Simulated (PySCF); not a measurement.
Nuclear repulsion and electron count by hand

System: GeO, triplet, geometry from GFN2-xTB (the spin is typed, not shown lowest). Level: B3LYP/6-31G* (PySCF). Sums are taken with unrounded values, so a last digit can differ.

Coordinates (Å):

```
atom        x        y         z
----  -------  -------  --------
Ge1   0.00000  0.00000  -0.33477
O2    0.00000  0.00000   1.33909
```

Work out the nuclear repulsion energy and the numbers of alpha and beta electrons.

In atomic units each pair adds Z_i Z_j / r_ij, with r in bohr (1 bohr = 0.529177 Å).
| pair | r (Å) | r (bohr) | Z_i Z_j | term (Eh) |
|---|---|---|---|---|
| Ge1-O2 | 1.6739 | 3.1632 | 256 | 80.9320 |
The sum is 80.9320 Eh; PySCF gives 80.9320 Eh. The atomic numbers add up to 40, so at charge +0 there are 40 electrons; multiplicity 3 means 2 unpaired, so 21 alpha and 19 beta.
